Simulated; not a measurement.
Pa10+, 81 electrons, occupied as [Hg] 6p1.

All-electron calculation, Dirac Kohn-Sham, BLYP, spin-unpolarised, spherical densities, finite nucleus; open shells fill j = l - 1/2 first; Fermi nuclear charge, rms radius 5.6995 fm. Program: a radial shooting solver on a logarithmic mesh with Libxc functionals.

Energy parts (eV):
| part | energy |
|---|---|
| total | -741913.63 |
| kinetic | 902341.69 |
| electron-nucleus | -1897542.61 |
| Hartree | 265949.99 |
| exchange-correlation | -12662.71 |

Orbitals (lengths in bohr, moments of r in powers of bohr):
| orbital | occ. | eigenvalue (eV) | <r^4> |
|---|---|---|---|
| 1s1/2 | 2 | -112778.7 | 2.080e-07 |
| 2s1/2 | 2 | -21090.92 | 0.00002838 |
| 2p1/2 | 2 | -20355.58 | 0.00001625 |
| 2p3/2 | 4 | -16729.64 | 0.00003016 |
| 3s1/2 | 2 | -5407.686 | 0.001010 |
| 3p1/2 | 2 | -5068.922 | 0.0008569 |
| 3p3/2 | 4 | -4235.964 | 0.001345 |
| 3d3/2 | 4 | -3689.611 | 0.0008542 |
| 3d5/2 | 6 | -3519.571 | 0.0009725 |
| 4s1/2 | 2 | -1470.261 | 0.02063 |
| 4p1/2 | 2 | -1317.305 | 0.02104 |
| 4p3/2 | 4 | -1101.175 | 0.03176 |
| 4d3/2 | 4 | -854.8393 | 0.03359 |
| 4d5/2 | 6 | -814.9355 | 0.03767 |
| 4f5/2 | 6 | -491.5584 | 0.04105 |
| 4f7/2 | 8 | -481.2555 | 0.04340 |
| 5s1/2 | 2 | -429.0640 | 0.3731 |
| 5p1/2 | 2 | -369.8074 | 0.4471 |
| 5p3/2 | 4 | -318.6063 | 0.6685 |
| 5d3/2 | 4 | -230.5908 | 1.076 |
| 5d5/2 | 6 | -222.7544 | 1.201 |
| 5f5/2 | 0 | -127.6412 | 3.798 |
| 5f7/2 | 0 | -126.4337 | 3.968 |
| 6s1/2 | 2 | -166.8643 | 5.935 |
| 6p1/2 | 1 | -146.5246 | 7.861 |
| 6p3/2 | 0 | -133.7602 | 10.96 |
| 7s1/2 | 0 | -90.2428 | 53.77 |

The highest occupied level is 6p1/2 at -146.52 eV. Summed over all electrons, <r^2> = 25.54 bohr^2, which gives a Langevin (diamagnetic) susceptibility term of -20.2 x 10^-6 cm^3/mol. The density falls to 0.001 e/bohr^3 at r = 2.65 bohr. The electron density at the nucleus is 5.726e+06 e/bohr^3.

The run behind this took 0.19 s of wall time on one thread (processor not recorded).
